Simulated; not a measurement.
Someone proposes this structure and relaxes it. RuH4, multiplicity 3.

```xyz
5

Ru     0.0465     0.0042     0.0724
H     -0.0314     0.0022     1.7347
H      1.6478    -0.0071    -0.5796
H     -0.8289     1.4535    -0.6328
H     -0.8340    -1.4528    -0.5947
```
Charge 0, spin multiplicity 3.

Problem. Does this structure survive relaxation with B3LYP (VWN5)/def2-TZVP with def2 ECPs, unrestricted, and what comes out?

Solution. After 24 energy evaluations the energy has fallen by 49.4 kcal/mol and it rearranges, and the centre is four-coordinate with largest angles of 172° and 162°, with a short H···H contact of 0.82 Å; an H2 unit (H2–H5 0.82 Å) sits side-on at Ru1. Against the intended bonding: Newly counted as bonds: H2–H5 (2.86 → 0.82 Å). The end point (Cs): minimum.

Final geometry:
Bonds (Å): Ru1–H2 1.832, Ru1–H3 1.576, Ru1–H4 1.629, Ru1–H5 1.880, H2–H5 0.816; angles (°): H2–Ru1–H3 69.9, H2–Ru1–H4 162.4, H2–Ru1–H5 25.3, H3–Ru1–H4 92.5, H3–Ru1–H5 95.3, H4–Ru1–H5 172.2, Ru1–H2–H5 80.6, Ru1–H5–H2 74.1.

At this level the state lies 8.99 kcal/mol above the end found at multiplicity 1. At the end point <S²> = 2.01. Spin–orbit coupling is left out, which matters for heavy atoms. Bonds are judged by distance (1.2 times the sum of covalent radii, 1.32 for bridging hydrogen, 1.5 where pieces are held stiffly; atoms across a flat four-ring of two O, N, S or halogen bridges, and doubly bridged s-block atoms, are not joined).
